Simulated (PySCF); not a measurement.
Precursor series Mo F-CH3. Isolated molecules, 0 K electronic values unless said otherwise. One relaxed conformer stands for each flexible species; it need not be the lowest.

Level of theory: B3LYP-D3(BJ)/def2-TZVP // BP86-D3(BJ)/def2-SVP run with PySCF 2.14.0. B3LYP has the VWN-RPA correlation part, as in Gaussian. 

```
species                                    HOMO (eV)  charge on the central atom (Mulliken) (e)
-----------------------------------------  ---------  -----------------------------------------
0 of 6 F replaced by CH3                      -12.51                                       2.10
1 of 6 F replaced by CH3 ([Mo(F)5(CH3)])           …                                       1.76
2 of 6 F replaced by CH3                       -8.72                                       1.56
3 of 6 F replaced by CH3 ([Mo(F)3(CH3)3])          …                                       1.43
5 of 6 F replaced by CH3                       -7.27                                       1.14
6 of 6 F replaced by CH3 ([Mo(CH3)6])              …                                       1.05
```

Problem. Fill in the missing entries.

Solution. 
- 1 of 6 F replaced by CH3 ([Mo(F)5(CH3)]), HOMO (eV): -9.59
- 3 of 6 F replaced by CH3 ([Mo(F)3(CH3)3]), HOMO (eV): -8.41
- 6 of 6 F replaced by CH3 ([Mo(CH3)6]), HOMO (eV): -6.80
